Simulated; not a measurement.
Results of a calculation; reference values are marked as such.
Task: Cn, 112 electrons, occupied as [Rn] 5f14 6d8 7s2 7d2 (a chosen configuration; the ground configuration is not known). Level of theory: Dirac Kohn-Sham, AM05, spin-unpolarised, spherical densities, point nucleus; open shells are shared between the two j in proportion to 2j + 1 (a radial shooting solver on a logarithmic mesh with Libxc functionals).

Spin-orbit splittings of the eigenvalues, e(l+1/2) - e(l-1/2), with zeta = 2 splitting/(2l+1) and mean radii in bohr:

| shell | occ. | splitting (eV) | zeta (eV) | <r> j=l-1/2 | <r> j=l+1/2 |
|---|---|---|---|---|---|
| 2p | 6 | 10890 | 7263 | 0.03116 | 0.04463 |
| 3p | 6 | 2635 | 1757 | 0.09852 | 0.1225 |
| 3d | 10 | 447.2 | 178.9 | 0.1044 | 0.1109 |
| 4p | 6 | 750.5 | 500.3 | 0.2244 | 0.2684 |
| 4d | 10 | 120.3 | 48.11 | 0.2597 | 0.2712 |
| 4f | 14 | 35.37 | 10.11 | 0.2504 | 0.2558 |
| 5p | 6 | 215.4 | 143.6 | 0.4603 | 0.5469 |
| 5d | 10 | 30.21 | 12.09 | 0.5785 | 0.6043 |
| 5f | 14 | 6.327 | 1.808 | 0.7028 | 0.7198 |
| 6p | 6 | 44.81 | 29.87 | 0.9896 | 1.221 |
| 6d | 8 | 3.661 | 1.465 | 1.564 | 1.670 |
| 7p | 0 | ? | ? | 2.615 | 3.465 |
| 7d | 2 | 0.09771 | 0.03908 | 6.904 | 7.211 |

Estimate the 7p splitting.

Result: 4.918 eV (zeta = 3.279 eV).

Run time: the calculation behind this needed 0.38 s of wall time on one thread (processor not recorded).
